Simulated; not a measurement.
**Calibrating MP2/def2-SVP on fluorocarbon molecules**

The atomisation enthalpy at 298 K in kJ/mol of 8 fluorocarbon molecules: x at MP2/def2-SVP, y from tabulated heats of molecules and atoms (Active Thermochemical Tables, CRC Handbook of Chemistry and Physics). Shapes, held fixed at every level: PBE0-D4/def2-TZVP. Computed values hold a harmonic thermal term (PBE0-D4/def2-TZVP) and the atoms' spin-orbit lowering. Programs: an electronic-structure code.

| molecule | x (kJ/mol) | y (kJ/mol) |
| --- | --- | --- |
| CH2F2 (difluoromethane) | 1712 | 1763 |
| CHF3 (trifluoromethane) | 1852 | 1869 |
| C2H2F2 (vinylidene fluoride) | 2332 | 2361 |
| C2HF3 (trifluoroethylene) | 2356 | 2378 |
| C2H4F2 (1,1-difluoroethane) | 2882 | 2965 |
| C2H3F3 (1,1,1-trifluoroethane) | 3025 | 3070 |
| C2HF5 (pentafluoroethane) | 3148 | ? |
| C4F8 (octafluorocyclobutane) | 5066 | 5045 |

Task: Fit y = c + s·x to the known rows and predict y for C2HF5.

Result: 
1. Means of the 7 rows: x = 2746.43, y = 2778.7.
2. Σ(Δx)² = 7670624, Σ(Δx·Δy) = 7557132, so the slope is 7557132/7670624 = 0.9852.
3. Intercept: 2778.7 − (0.9852) × 2746.43 = 72.9. The largest residual of the fit is 53.
4. C2HF5: 72.9 + 0.9852 × 3148 = 3174 kJ/mol.

The tabulated heats give 3149 kJ/mol, so the prediction is off by +25 kJ/mol, within the largest residual. Uncorrected, MP2/def2-SVP misses C2HF5 by -1 kJ/mol, and the other rows by 38 on average. With references in doubt, neither the misses nor the line can be laid on the level alone. C4F8 lies far out in x and weighs most in the slope. Left out in turn, the other rows are missed by 39 kJ/mol on average, no better than no correction. The heats of C2H3F3 (1,1,1-trifluoroethane), C2HF5 (pentafluoroethane), C4F8 (octafluorocyclobutane) come from older tables and can be uncertain by 10 kJ/mol or more. The tabulated values of C2H2F2, C2HF3 are in doubt (older tables, estimates, or at odds with other calculations) and kept here.

Time and hardware: 16 timed runs behind this (inputs of 5 to 12 atoms) needed 0.3 s to 2 min of wall time each (median 8.3 s), on 2 to 4 threads of various AMD EPYC and Arm Neoverse processors (where recorded), plus one NVIDIA H100 GPU for 2 of the runs. Launch command of the longest: `dft run in.yaml --threads 4 --pin off --events-out ev --progress --plain --max-ram 10444MiB`. Some hosts and some GPUs were shared, so the times are rough. The program was a development build.
